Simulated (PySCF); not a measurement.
**Correlation energy of Fm⁸⁶⁺ (fermium, charge +86)**

[Ne] 3s2 3p2, high-spin 3P determinant. Computed with PySCF 2.14 in an uncontracted even-tempered set (16 s from 33 bohr⁻², ratio 2.5; 13 p from 43 bohr⁻², ratio 2.5; 4 d from 160 bohr⁻², ratio 2.7; 4 f from 240 bohr⁻², ratio 2.7), with scalar relativity by spin-free X2C-1e. Frozen: 1s2; 12 electrons correlated; the 18 highest virtual orbitals of each spin left out.

| level | correlation energy (mhartree) |
| --- | --- |
| CCSD | -585.18 |
| (T) | -0.18 |
| CCSD(T) | -585.36 |

Diagnostics: T1 = 9.3e-05, D1 = 0.0004, largest double amplitude 0.014.

Spin-orbit coupling is strong in this species (close to jj coupling), so the high-spin LS determinant is a model state, not a physical level.

Cost of the coupled-cluster step: roughly 19 core-seconds, for 12 correlated electrons.

At this charge the one-electron X2C treatment keeps the bare 1/r₁₂, with no two-electron picture change or Breit term. The effect here is smaller than on the frozen 1s shell; and a scalar Hamiltonian misses the large spin-orbit splitting of the p shells, which matters for ns² → np² pairs.

Spin-orbit coupling is strong in this species, so the high-spin LS determinant is a model state.
